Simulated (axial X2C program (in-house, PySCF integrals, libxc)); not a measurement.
What spin–orbit coupling does to SgF

Computed with an in-house relativistic program for diatomic molecules. Spin-free means the one-electron spin-free X2C Hamiltonian; two-component (2c) means X2C with spin–orbit coupling and atomic mean-field two-electron Coulomb and Gaunt terms, so the difference of the two also holds small scalar two-electron terms. Basis: Sg dyall-v3z [15s16p12d9f2g], F dyall-v3z [6s5p2d1f] (cores contracted in-house); Gaussian nuclei, density fitting, unrestricted open shells. Masses: Sg 269 u (mass number), F 18.998 u.

Spin-free state: M_S = 3/2, Λ = 1 (beyond evenly filled blocks: π+α, δ+α, δ-α); fragments Sg + F.

| level | Re (Å) | ωe (cm⁻¹) | De (eV) | μ (D) |
| --- | --- | --- | --- | --- |
| PBE0 | 1.884 | 685.9 | 5.156 | -1.61 |
| HF | 1.910 | 654.6 | 3.223 | -1.75 |
| BP86 | 1.899 | 662.1 | 5.565 | -1.38 |

Dipoles are positive if F is the positive end.

Two-component determinant lowest at the distance of the search:

Ω = 1/2 (⟨Sz⟩ = -0.60, ⟨Lz⟩ = 1.10 at PBE0); fragments Sg + F.

```tsv
level	Re (Å)	ωe (cm⁻¹)	De (eV)	μ (D)
PBE0	1.897	652.5	5.349	-1.33
HF	1.917	617.7	n/a	-1.57
BP86	1.914	630.7	5.601	-1.22
```

From the two tables, how do the constants change at the PBE0 level (2c against spin-free)?

At the PBE0 level Re rises by 0.013 Å and ωe drops by 33.4 cm⁻¹; De is not compared, since the atomic limits differ or miss part of their spin–orbit lowering. The two determinants differ in configuration, so these shifts compare two states and are not the spin–orbit effect on one state.

Occupations by symmetry block were frozen at the best pattern of an incomplete PBE0 search. De is counted from the lowest determinant-based energies of the atoms at the same level, without counterpoise correction. De is not given where an atomic determinant may have missed its ground term or J level, or where the truncated virtual space spoils (T). Density functionals use the spin component along the axis (collinear). In 2c an atomic determinant is not the ground J level, so De misses part of the atomic spin–orbit lowering. This holds for PBE0, BP86. Other states lie close and PBE0, whose exact exchange favours high spin, may order them wrongly; the determinant shown need not be the ground state. The nearest other spin-free determinant of the search, M_S = 3/2, Λ = 2, lies 0.42 eV up at the distance of the search. The functionals have no current-density term, which raises determinants with orbital currents, atoms included. With several unpaired electrons one determinant need not be a pure state. The determinant is spin-polarised beyond a pure state at some levels (its spin-free form has ⟨S²⟩ too high), which makes Re and μ there less reliable.

Time and hardware: 6 timed runs behind this (inputs of 2 atoms) took 5.8 to 32 s of wall time each (median 12 s), on one thread of Arm Neoverse N1. The hosts were shared, so the times are rough.
